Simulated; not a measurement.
C2H5AlO can be A, `[CH3][AlH][CH]=O`, or B, `C=[CH][AlH][OH]`.

Gas-phase electronic energies from the program, PBE0-D4/def2-TZVP geometries. CCSD(T)/CBS adds triple-zeta CCSD(T) − MP2 to the extrapolated MP2 energy (def2 sets, frozen cores). Functionals use def2-TZVPP. B3LYP here is the variant with VWN-RPA as its local correlation; programs differ in this. One conformer a species, not always the lowest.

(1) Which is lower in electronic energy at CCSD(T)/CBS, and by how much? (Best estimate.)

(2) Give E(B) − E(A) in kJ/mol with B3LYP, LDA (SPW92), CCSD(T)/def2-SVP, MP2/def2-TZVPP, PBE-D4, ωB97M-V, PBE0-D4. (An estimate is asked.)

(3) Does the order hold for the free energy at 298.15 K (harmonic terms from PBE0-D4)? (Best estimate.)

Largest T1 diagnostic: 0.014.

Answers

(1) The calculation gave: B, by 183.2 kJ/mol.

(2) Computed: B3LYP -170.6, LDA (SPW92) -171.2, CCSD(T)/def2-SVP -157.7, MP2/def2-TZVPP -186.7, PBE-D4 -158.6, ωB97M-V -172.6, PBE0-D4 -167.4. None reverses the order clearly.

(3) The calculation gave: Yes: G(B) − G(A) = -167.5 kJ/mol, for one conformer each. Modes under 60 cm⁻¹, often nearly free rotors, make the harmonic entropy too high.

From BLYP to BHLYP (50 % exact exchange), in def2-TZVPP and without D4, E(B) − E(A) moves by −18.2 kJ/mol. Leaving LDA and LC-ωPBE aside and taking each functional with its dispersion term where it has one, the values, not all of them listed here, spread over 26.3 kJ/mol, from BHLYP-D4 to revPBE-D4. LDA lies −13.6 kJ/mol from PBE without D4.

Wall times of runs on species here (9 atoms): revPBE-D4/def2-TZVPP single point (2 runs), 2.2 to 8.5 s each; BHLYP-D4/def2-TZVPP single point (2 runs), 3 to 12 s each; wB97M-V/def2-TZVPP single point (2 runs), 12 to 38 s each; PBE0-D4/def2-TZVP vibrational analysis (2 runs), 2.2 to 6.6 min each. They ran on 2 threads of AMD EPYC or Arm Neoverse V1. The hosts were shared, so the times are rough. The program was a development build.
